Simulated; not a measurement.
Frontier orbitals of C$_{2}$H$_{6}$AlFO (`C[CH2][Al]([OH])[F]`).

Cartesian coordinates in Å:
```
C -1.091 -0.844 -0.670
C -0.130 0.329 -0.858
Al 0.997 0.745 0.665
O 0.900 -0.161 2.088
F 2.077 1.996 0.599
H -1.783 -0.671 0.158
H -1.692 -1.021 -1.566
H -0.559 -1.771 -0.444
H -0.681 1.241 -1.120
H 0.529 0.153 -1.717
H 1.433 0.003 2.864
```

Total charge 0; spin multiplicity 1. Geometry: relaxed with PBE0-D4/def2-TZVP. It is one conformer, not always the lowest. Basis def2-TZVPP.

Orbital energies of one run (eV). Highest occupied ones, from the top: -6.75, -7.53, -7.86, -8.27, -8.84, -9.25, -9.29, -10.04, -10.46, -10.64, -12.28, -14.85, -18.37, -24.04. Empty: -1.08, -0.52, 0.56, 0.65, 1.74, 1.93.

Problem. Which functional gave them?
A. B97M-V
B. HSE06 (plane-wave form)
C. LC-ωPBE
D. BLYP

Solution. D. HOMO energies: BLYP -6.75, HSE06 -7.75, LC-ωPBE -10.90, B97M-V -7.16 eV.

LC-ωPBE has ω = 0.4 bohr⁻¹.

Wall-clock times of runs on this molecule (11 atoms): PBE0-D4/def2-TZVPP single point, 2 s; PBE0-D4/def2-TZVP vibrational analysis, 1.8 min. They ran on 4 threads of Arm Neoverse V2. The hosts were shared with other jobs. The program was a development build.
